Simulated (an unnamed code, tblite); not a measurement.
Forces on the cluster GeC5 at its PBE-D4/def2-SVP geometry. Total charge 0; singlet.

The xTB rows come from tblite. The restricted singlet is unstable towards broken spin symmetry in Hartree–Fock (as tested in another run); at PBE-D4/def2-TZVP this wasn't settled. Another isomer (singlet) lies 0.63 eV lower at PBE0-D4/def2-TZVP; other spin states weren't run for this one.

GFN1-xTB (tblite), largest force 2.26 eV/Å:

```xyz
6
positions Å, forces eV/Å
Ge    0.481    1.473   -1.332   -0.532   -1.632    1.476
C     0.697    0.900    0.565    0.202    0.214    0.261
C     0.434    0.002    1.481   -0.285    0.469   -1.922
C    -0.839   -1.244   -0.358    1.002    1.729   -0.065
C    -0.487   -0.259   -1.144   -0.188   -0.168   -0.302
C    -0.285   -0.872    0.789   -0.199   -0.612    0.553
```

GFN2-xTB (tblite), largest force 2.13 eV/Å:

```
Ge -0.356 -1.093 0.988
C 0.186 -0.005 0.651
C -0.315 0.480 -2.052
C 1.073 1.839 -0.047
C -0.369 -0.548 -0.150
C -0.220 -0.673 0.609
```

PBE-D4/def2-TZVP (unnamed code), largest force 0.68 eV/Å:

```
Ge -0.009 -0.031 0.028
C -0.114 -0.374 0.370
C -0.185 0.012 -0.656
C 0.369 0.555 0.144
C -0.141 -0.400 0.331
C 0.080 0.239 -0.217
```

Wall-clock, with 6 atoms in the input: PBE-D4/def2-TZVP single point in the unnamed code, 2.4 s on 4 threads, on Arm Neoverse V1. Time covers all that its run computed. The hosts were shared with other jobs. The unnamed code was a development build.
